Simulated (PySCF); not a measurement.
Do core-level shifts follow atomic charges?

Species: C₆H₁₁NSi₂.
Bonds: Si1–Si2, Si2–N3, N3–C4, C4–C5 (aromatic), C5–C6 (aromatic), C6–C7 (aromatic), C7–C8 (aromatic), C8–C9 (aromatic), C4–C9 (aromatic). Hydrogens: H10, H11, H12 on Si1; H13, H14 on Si2; H15 on N3; H16 on C5; H17 on C6; H18 on C7; H19 on C8; H20 on C9.

Binding energies: PySCF 2.14.0, delta-SCF UKS SCAN, pcX-2 on the ionised atom, pcseg-1 elsewhere, spin-free X2C. Charges: PBE0/pcSseg-1 ground-state density, for the ionised atom.

| atom | environment | C 1s (eV) | Mulliken (e) | IAO (e) | Hirshfeld (e) | ESP (e) |
| --- | --- | --- | --- | --- | --- | --- |
| C7 | aromatic CH carbon | 289.62 | -0.093 | -0.183 | -0.070 | -0.252 |
| C5 | aromatic CH carbon | 289.79 | -0.101 | -0.198 | -0.076 | -0.403 |
| C6 | aromatic CH carbon | 290.02 | -0.084 | -0.138 | -0.050 | -0.048 |
| C4 | aromatic carbon bearing nitrogen | 291.25 | +0.198 | +0.122 | +0.050 | +0.479 |

Task: How well does each charge scheme correlate with the binding energies over these sites?

Result: Hirshfeld: r = 0.99, slope 12.6 eV per e; IAO: r = 0.99, slope 4.9 eV per e; Mulliken: r = 0.98, slope 5.0 eV per e; ESP: r = 0.96, slope 1.8 eV per e. On 4 points no scheme stands out.

Task: The point-charge model writes a binding energy as kq + V + constant, with V the potential of the other atoms' charges at the site. What does it give with the ESP charges?

Result: V = Σ 14.40 eV Å × q/r over all other atoms: +1.34 eV at C7, +4.42 eV at C5, -1.67 eV at C6, -8.78 eV at C4. Fitting binding energy − V to q gives k = 16.4 eV per e and leaves an rms residual of 0.19 eV, against 0.19 eV for the fit on q alone. The model has no term for differences in relaxation between sites.

The unrestricted hole states depart most from a pure doublet (⟨S²⟩ = 0.75; over 0.85 named) for C 1s of C4 (0.89), which makes this value less certain. The structure is a single PBE0-D3(BJ)/def2-SVP conformer in the gas phase; no vibrational or solvent corrections.

Conformer computed: `[SiH3:1][SiH2:2][NH:3][c:4]1[cH:5][cH:6][cH:7][cH:8][cH:9]1`: Si1–Si2–N3–C4 61°, Si2–N3–C4–C5 -173°.

Timing: of two timed runs behind this (inputs of 20 atoms), the shorter needed 67 s of wall time and the longer 5.1 min, on one thread (processor not recorded). Among them: PBE0/pcSseg-1 NMR shielding, 67 s.
